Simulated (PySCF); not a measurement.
C7H12BNO.
Cartesian coordinates in Å at the PBE0-D3(BJ)/def2-SVP level; atoms count from 1:
```xyz
22
C7H12BNO angstrom
C      2.989    1.096   -0.325
O      1.900    0.568    0.354
C      1.747   -0.830    0.201
B      0.438   -1.356    0.988
N     -0.817   -0.564    0.384
C     -0.938    0.748    0.637
C     -1.971    1.500    0.095
C     -2.906    0.876   -0.726
C     -2.770   -0.486   -0.982
C     -1.709   -1.172   -0.409
H      3.949    0.667    0.028
H      3.014    2.184   -0.153
H      2.928    0.916   -1.418
H      2.640   -1.359    0.594
H      1.700   -1.073   -0.885
H      0.468   -1.071    2.180
H      0.230   -2.548    0.787
H     -0.162    1.170    1.275
H     -2.035    2.565    0.323
H     -3.733    1.443   -1.160
H     -3.478   -1.022   -1.617
H     -1.540   -2.239   -0.566
```

Level: PBE0/pcSseg-1 in PySCF, non-relativistic, on one gas-phase PBE0-D3(BJ)/def2-SVP geometry that isn't relaxed in the solvent. The solvent is an IEF-PCM continuum (van der Waals radii × 1.2). The model holds no explicit solvent molecules, cavitation or dispersion.

Gas phase at PBE0/pcSseg-1: HOMO -6.72 eV, LUMO -1.86 eV, dipole 5.66 D.

What does the continuum do to the energy, the frontier levels and the dipole at PBE0/pcSseg-1 in methanol and dimethylsulfoxide?

```csv
solvent,ε,E(solvent) − E(gas) (kcal/mol),polarisation term (kcal/mol),distortion of the solute (kcal/mol),HOMO (eV),LUMO (eV),dipole (D)
methanol,32.61,-8.44,-10.21,1.77,-7.06,-1.60,7.39
dimethylsulfoxide,46.83,-8.57,-10.40,1.83,-7.07,-1.60,7.42
```

The polarisation term is half the interaction of the solute with the surface charges that it induces; the rest is the cost of distorting the solute's density. The sum is the electrostatic part of solvation alone. From methanol to dimethylsulfoxide the lowering changes by a factor 1.02, Onsager's factor (ε − 1)/(2ε + 1) by 1.01 and ε itself by 1.4.

Which radius a makes the point-dipole formula ΔE = −[(ε − 1)/(2ε + 1)]·μ²/a³ give the value in dimethylsulfoxide, with the gas-phase dipole?

μ = 2.226 au and |ΔE| = 0.01366 Eh give a = 2.96 Å; the farthest nucleus lies 4.16 Å from the centroid of the nuclei, so such a sphere wouldn't even hold the nuclei. The formula assumes a rigid point dipole at the centre of a sphere.

Give the dipole vector in the frame of the coordinates (D, pointing from negative to positive charge), gas and dimethylsulfoxide.

Gas (-4.07, 2.54, -3.00), solvent (-5.22, 3.27, -4.13). Its length changes by +31 % and its direction by 2°.

Which Hirshfeld charges (PBE0/pcSseg-1) respond most in dimethylsulfoxide (means over atoms taken as equivalent)?

```tsv
atoms	environment	gas (e)	solvent (e)	change
H16/H17	B–H hydrogen	-0.100	-0.116	-0.016
H20	aromatic hydrogen	+0.067	+0.081	+0.014
H19/H21	aromatic hydrogen	+0.066	+0.078	+0.012
C8	aromatic CH carbon	-0.015	-0.003	+0.012
N5	nitrogen bonded to B and 2 C	+0.019	+0.007	-0.012
B4	four-coordinate boron	-0.050	-0.059	-0.009
```

How do the nuclear quadrupole coupling constants eQVzz/h respond in dimethylsulfoxide?

```csv
nucleus,Q (barn),gas (MHz),solvent (MHz),η gas,η solvent
17O at O2,-0.0256,-11.85,-11.76,1.00,0.99
11B at B4,0.04059,2.22,1.99,0.03,0.08
14N at N5,0.02044,-2.51,-2.17,0.14,0.05
```

Run times: 3 timed runs behind this (PBE0/pcSseg-1 NMR shielding; inputs of 22 atoms) needed 49 to 65 s of wall time each, on one thread of Arm Neoverse V2. The hosts were shared, so the times are rough.
